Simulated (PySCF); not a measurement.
**Broadened absorption spectrum of Zr(C5H4OH)Cl3**

Zr(C5H4OH)Cl3, C5H5Cl3OZr (singlet state).
SMILES: `O[c-]12->[Zr+]345([Cl])([Cl])([Cl])<-[cH]([cH]->3[cH]->41)[cH]->52`

Method used: TDDFT B3LYP/def2-SVPD, vertical, gas phase, core orbitals frozen in the response, def2 core potentials past Kr in PySCF 2.14.0, density-fitted response routines. Geometry: PBE0-D3(BJ)/def2-SVP; no solvent, vibrations or thermal averaging. Spin–orbit coupling is left out.

Computed states:

```csv
state,E (eV),f
S1,3.94,0.0087
S2,4.08,0.0079
S3,4.28,0.0083
S4,4.47,0.019
S5,4.59,0.014
S6,4.80,0.016
S7,5.38,0.020
S8,5.46,0.0032
S9,5.58,0.014
S10,5.63,0.0006
```

Broadening: Gaussians 0.5 eV wide at half height, area fixed by f = 4.319×10⁻⁹ ∫ε dν̃. The cross-section is σ = 3.8235×10⁻²¹ ε cm², given in Mb (10⁻¹⁸ cm²). The width is an assumption, not a result. The curve ends short of the highest state used, and states not computed would add to its high-energy end.

Task: What does the envelope look like, and where are its maxima?

Result: 
(λ (nm), σ (Mb)): (246.5, 3.55), (250.5, 4.16), (254.6, 5.25), (258.6, 6.46), (262.7, 7.62), (266.7, 8.47), (270.8, 8.97), (274.8, 9.04), (278.9, 8.75), (282.9, 8.20), (287.0, 7.52), (291.0, 6.84), (295.1, 6.20), (299.2, 5.64), (303.2, 5.15), (307.3, 4.67), (311.3, 4.19), (315.4, 3.68), (319.4, 3.15), (323.5, 2.62), (327.5, 2.12), (331.6, 1.65), (335.6, 1.26), (339.7, 0.92), (343.7, 0.66), (347.8, 0.46), (351.9, 0.31), (355.9, 0.21), (360.0, 0.13), (364.0, 0.08), (368.1, 0.05), (372.1, 0.03), (376.2, 0.02), (380.2, 0.01), (384.3, 0.01), (388.3, 0.00)

Maxima: 274 nm (4.53 eV), ε about 2400, made up of S4 (42%), S5 (30%) and S6 (16%) (ε in L mol⁻¹ cm⁻¹; maxima over ε = 5, shares over 10%).

Task: Coming from long wavelengths, where does ε first pass 100 L mol⁻¹ cm⁻¹?

Result: At about 350 nm (3.55 eV), 0.40 eV below S1.

Task: On this curve, what absorbance would a 10⁻⁵ mol/L sample give at 266 nm over a 1 cm path?

Result: 266 nm is 4.661 eV, where ε is about 2200 L mol⁻¹ cm⁻¹, so A = ε c l ≈ 0.022 (Beer–Lambert, with the gas-phase spectrum and the assumed width).

Task: What would ε be at 4.53 eV, the highest of these maxima, with half the width (0.25 eV)?

Result: About 3200 L mol⁻¹ cm⁻¹ against 2370, a factor of about 1.3; a lone state at its own centre would give exactly 2.

All these states lie below the vertical ionisation energy of 9.22 eV (ΔSCF).

On one thread, Intel Xeon at 2.50 GHz (x86_64), shared host, this took 15 min of wall time (grids of density and orbitals included) and 1.6 GiB of memory at its peak.
